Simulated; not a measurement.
Species: the francium ion Fr46+. Configuration: [Kr] 4d5 (the NIST ground configuration). Method: Dirac Kohn-Sham, PBE, spin-unpolarised, spherical densities, point nucleus; open shells are shared between the two j in proportion to 2j + 1; computed with a radial shooting solver on a logarithmic mesh with Libxc functionals.

Unscreened Slater integrals over Kohn-Sham orbitals (cm^-1). Large and small components are both included.

F0(4d5/2,4d5/2): 581570
F2(4d5/2,4d5/2): 295460
F4(4d5/2,4d5/2): 201410
F0(4d5/2,4d3/2): 587600
F2(4d5/2,4d3/2): 297800
G2(4d5/2,4d3/2): 295570
G4(4d5/2,4d3/2): 201580
F0(4d5/2,4p3/2): 575800
F2(4d5/2,4p3/2): 293190
G1(4d5/2,4p3/2): 359610
G3(4d5/2,4p3/2): 231740
F0(4d5/2,4p1/2): 597840
G3(4d5/2,4p1/2): 242320
F0(4d3/2,4d3/2): 593920
F2(4d3/2,4d3/2): 300660
F0(4d3/2,4p3/2): 581540
F2(4d3/2,4p3/2): 294770
G1(4d3/2,4p3/2): 356030
G3(4d3/2,4p3/2): 230250
F0(4d3/2,4p1/2): 604560
G1(4d3/2,4p1/2): 387560
F0(4p3/2,4p3/2): 572120
F2(4p3/2,4p3/2): 296180
F0(4p3/2,4p1/2): 592990
G2(4p3/2,4p1/2): 294100
F0(4p1/2,4p1/2): 617790

The calculation behind this took 5.5 s of wall time on one thread (processor not recorded).
